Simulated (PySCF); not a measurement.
CHO, SMILES [C][OH+] (connectivity only; charge and spin as stated), charge +1, multiplicity 1. Atoms are numbered in the order given.

```xyz
3

H      0.0000     0.0000    -1.3885
O      0.0000     0.0000    -0.3945
C      0.0000     0.0000     0.7575
```
Charge +1, spin multiplicity 1.

Geometry: PBE0-D3(BJ)/def2-TZVPD.

These are PySCF with M06-2X/def2-TZVPD values and carry that method's errors.

Mulliken values depend strongly on the basis, most of all with diffuse functions as here. ESP charges are fitted to the potential on shells at 1.4 to 2.0 van der Waals radii. Atomic charges (e):

```tsv
atom	meta-Löwdin	Mulliken	IAO	ESP fit
H1	0.51	0.56	(withheld)	0.54
O2	-0.07	-0.02	(withheld)	0.10
C3	0.56	0.46	(withheld)	0.36
```

Task: What belongs in the gaps? (The exact figures need the calculation; the answer reports its results.)

Result: 
- H1, IAO: 0.53
- O2, IAO: -0.13
- C3, IAO: 0.60
